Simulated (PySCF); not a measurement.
MdH₂⁺, triplet: computed properties

Level of theory: UPBE0/[Md Stuttgart RSC 1997 with ECP60, H def2-TZVP], scalar-relativistic core potentials, density fitting, no spin–orbit coupling, PySCF.

The structure is a minimum.

| Property | Result |
| --- | --- |
| Point group | C2v |
| Bond lengths | Md–H 2.013 Å (×2) |
| Bond angles | H–Md–H 166.0° |
| Highest occupied level (α) | -12.65 eV |
| Dipole moment about the centre of mass | 0.58 D |
| Zero-point energy | 14.8 kJ/mol |
| Spin squared ⟨S²⟩ | 2.024 |
| Enthalpy at 298.15 K above 0 K | 11.67 kJ/mol |
| Heat capacity Cp at 298.15 K | 43.1 J/(mol K) |
| Rotational constants | 140.2, 2.095, 2.064 cm⁻¹ |
| Entropy at 298.15 K and 1 bar (electronic part: spin only) | 249.8 J/(mol K) |
| Rotational symmetry number | 2 |
| Lowest empty level (β) | -8.93 eV |
| Principal quadrupole moments (Buckingham, traceless) about the centre of mass | -8.88, 4.37, 4.51 D Å |
| Principal polarisabilities | 16.6, 18.0, 104.7 bohr³ |

Harmonic modes (masses in u: Md 258.098, H 1.008):
| symmetry | ω (cm⁻¹) | IR (km/mol) | type |
| --- | --- | --- | --- |
| a1 | 159 | 105 | bend |
| b2 | 1117 | 339 | stretch |
| a1 | 1199 | 2.4 | stretch |

In C2v the vibrations span 2a1 + b2. Here b1 is antisymmetric to the molecular plane and b2 lies in it.

Charges (e):
```json
{"atom": "Md1", "Mulliken": "1.24", "Löwdin": "1.17", "polar tensor": "1.02", "spin (Mulliken)": "1.02", "Mayer order to Md1": "–"}
{"atom": "H2,3", "Mulliken": "-0.12", "Löwdin": "-0.09", "polar tensor": "-0.01", "spin (Mulliken)": "0.49", "Mayer order to Md1": "0.63"}
```

Mulliken populations on Md1 (electrons outside its core potential): s 4.50, p 12.06, d 10.28, f 12.92.

Formally Md is in oxidation state +3, with 12 electrons left for the f, d and s shells; the Mulliken f population is 12.92 and the spin on Md 1.02.

Other isomers or separated fragments may lie lower. Open d and f shells are described by one determinant, and the ground state may have another occupation or spin. The pruned grid is coarse for the open f shell: energies are uncertain by about 2 kJ/mol and soft modes are noisy. At this level a broken-symmetry Ms = 0 minimum of D∞h symmetry lies 3 kJ/mol below this structure. No spin–orbit coupling is included, which matters more the heavier the element.

The final relaxation and frequency run took roughly 4 core-minutes on a shared host.
